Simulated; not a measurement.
Tuning the range parameter of LC-ωPBE so that −HOMO meets the ionisation energy; basis def2-TZVPD. System: [OsO3N]- (OsNO3⁻). The state is a singlet with charge -1. Geometry: PBE0-D4/def2-SVPD. The ionised state is a doublet.

Geometry of the singlet:

```csv
atom,x (Å),y (Å),z (Å)
Os1,-0.009,-0.002,0.000
O2,-0.925,1.459,-0.257
O3,-0.228,-1.111,-1.328
O4,-0.449,-0.752,1.511
N5,1.611,0.406,0.074
```

In the def2 sets Os takes a core potential; there is no spin–orbit coupling. The restricted singlet is unstable towards broken spin symmetry in Hartree–Fock (as tested in another run); at LC-ωPBE (ω = 0.10 bohr⁻¹)/def2-TZVPD, LC-ωPBE (ω = 0.15 bohr⁻¹)/def2-TZVPD, LC-ωPBE (ω = 0.20 bohr⁻¹)/def2-TZVPD, LC-ωPBE (ω = 0.30 bohr⁻¹)/def2-TZVPD this wasn't settled.

| ω (1/bohr) | HOMO (eV) | LUMO (eV) | vertical IE (eV) | HOMO + IE (eV) |
| --- | --- | --- | --- | --- |
| 0.1 | -3.07 | 3.33 | 4.79 | 1.72 |
| 0.15 | -3.69 | 3.82 | 4.85 | 1.16 |
| 0.2 | -4.21 | 4.12 | 4.94 | 0.72 |
| 0.3 | -5.06 | 4.17 | 5.13 | 0.07 |

(1) Where does the tuning condition hold?

Answers

(1) Not within the range that was run.

Timing: 8 timed runs behind this (inputs of 5 atoms) needed 1.9 to 29 s of wall time each (median 5.6 s), on 2 threads of Intel Xeon 6975P-C. Launch command: `dft run in.yaml --threads 2 --pin off --events-out ev --progress --plain --max-ram 4352MiB`. The hosts were shared, and the program was a development build.
